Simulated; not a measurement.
HBClO, SMILES `O[B-]Cl` (lower singlet) (charge -1, multiplicity 1). This singlet lies 1.83 eV below the relaxed triplet at the level frozen-core CCSD(T)/aug-cc-pVTZ.

Cartesian coordinates (Å):
SMILES: O[B-]Cl
```xyz
4

O     -0.6893    -0.3748     0.0970
B      0.2400     0.6138    -0.1651
Cl     1.9936    -0.2887     0.0926
H     -1.5443     0.0497    -0.0245
```
Charge -1, spin multiplicity 1.

The restricted HF start is unstable towards unrestricted orbitals.

**Question.** Give the natural occupations of the active orbitals, the CASSCF energy and the corrected energy for frozen-core SC-NEVPT2@CASSCF(2e,2o)/aug-cc-pVTZ // B3LYP-D3(BJ)/def2-TZVPD.

**Answer.** 
| Item | Value |
|---|---|
| natural occupations | 1.98, 0.02 |
| CASSCF energy | -559.7381 Ha |
| corrected energy | -560.2638 Ha |
